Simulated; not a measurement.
**Which method gave which barrier?**

Saddle point of CH9ClSi2, closed shell (CH₅ClSi ([CH3][SiH2][Cl]) + SiH₄ → Si₂H₅Cl ([SiH3][SiH2][Cl]) + CH₄; bonds formed: Si1–Si7, C2–H6; bonds broken: Si1–C2, H6–Si7), PBE0-D4/def2-TZVP structure:

```
13
angstrom
Si -0.9591 -0.0264 0.5160
C 0.3264 1.6275 -0.0408
H -1.8574 -0.4469 -0.5780
H -0.5684 -0.6456 1.7977
Cl -2.3258 1.4049 1.3771
H 0.4584 0.3518 -0.2214
Si 0.7015 -1.6945 -0.5214
H 1.2926 1.6719 -0.5594
H -0.4163 2.1678 -0.6226
H 0.4406 2.0325 0.9614
H -0.0559 -2.9453 -0.2166
H 0.9130 -1.6618 -2.0020
H 2.0505 -1.8359 0.1101
```

Program: an electronic-structure code. Basis: def2-TZVPP, with def2-QZVPP for the basis limit. Cores are frozen in the correlated methods. Extrapolation: Hartree–Fock as exp(−7.88 √X), correlation as X^−2.97. Four methods, as single points on the PBE0-D4 structures, gave these electronic barriers from the start structure: 54.71, 67.41, 76.18, 98.58 kcal/mol.

**Question.** The methods were, in alphabetical order, HF, MP2, PBE0-D4, SPW92. Which gave which? (A judgement: the text doesn't fix the answer.)

**Answer.** Computed: SPW92 54.71; PBE0-D4 67.41; MP2 76.18; HF 98.58 kcal/mol. For comparison, CCSD(T) at an estimated basis limit (MP2 extrapolated from triple and quadruple zeta, plus CCSD(T) − MP2 in triple zeta) gives 75.65 kcal/mol.

T1 diagnostic: at most 0.012. The start structure is not quite a true minimum (one mode of 38i cm⁻¹).

Labels in which every atom is bracketed show which atoms are joined, not bond orders.

For scale, one of the runs: CCSD(T)/def2-TZVPP, 283 basis functions, launched by `dft run in.yaml --threads 8 --pin off --events-out ev --progress --plain --max-ram 19148MiB`. Hardware: 8 CPU threads of an Intel Xeon Platinum 8488C, shared host. Wall time 57 s; peak host memory 7.5 GiB.
